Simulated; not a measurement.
Reactions of `CC(C)(C)[O][Ge][Cl]`.

Computed with an electronic-structure code on PBE0-D4/def2-TZVP structures; ΔE is electronic, products minus reactants. CBS: MP2 limit from def2 TZ/QZ plus the TZ coupled-cluster correction, frozen cores. This one scheme is used for every species. Elements past krypton have def2 core potentials. For Ge, K, Sn outer-core shells are correlated without core-valence functions, which leaves a few kJ/mol of doubt a bond. Scalar relativity is left out up to krypton. Each species was taken in one conformer, which may not be the lowest.

**Question.** Order these by ΔE at CCSD(T)/CBS, lowest first. (Estimate.)
A. `CC(C)(C)[O][Ge][Cl]` + CH₃OH → `C[O][Ge][Cl]` + tert-butanol
B. `CC(C)(C)[O][Ge][Cl]` + `[OH][K]` → `C[O][K]` + `CC(C)[O][Ge][Cl]`
C. `CC(C)(C)[O][Ge][Cl]` + acetaldehyde → `[CH3][Ge][Cl]` + `CC(C)(C)OC=O`
D. `CC(C)(C)[O][Ge][Cl]` + `[F][GeH]([F])[F]` → `C[C](C)(C)[Ge]([F])([F])[F]` + `[OH][Ge][Cl]`
E. `CC(C)(C)[O][Ge][Cl]` + `[SH][SnH2][Cl]` → `C[S][SnH2][Cl]` + `CC(C)[O][Ge][Cl]`
F. `CC(C)(C)[O][Ge][Cl]` + `N[Si]O` → `[NH2][Ge][Cl]` + `CC(C)(C)O[Si]O`

**Answer.** D (-73.0 kJ/mol), F (-23.6 kJ/mol), A (-3.9 kJ/mol), E (+29.7 kJ/mol), C (+62.0 kJ/mol), B (+74.5 kJ/mol).

Largest T1 diagnostic: 0.015, for `C[O][Ge][Cl]`.

Wall-clock times of runs on species here: PBE0-D4/def2-TZVP vibrational analysis (13 runs), 11 s to 5.9 min each. They ran on 2 to 4 threads of various AMD EPYC and Arm Neoverse processors (where recorded), plus one NVIDIA H100 GPU for one of the runs. Some shared hosts and GPUs; development build.
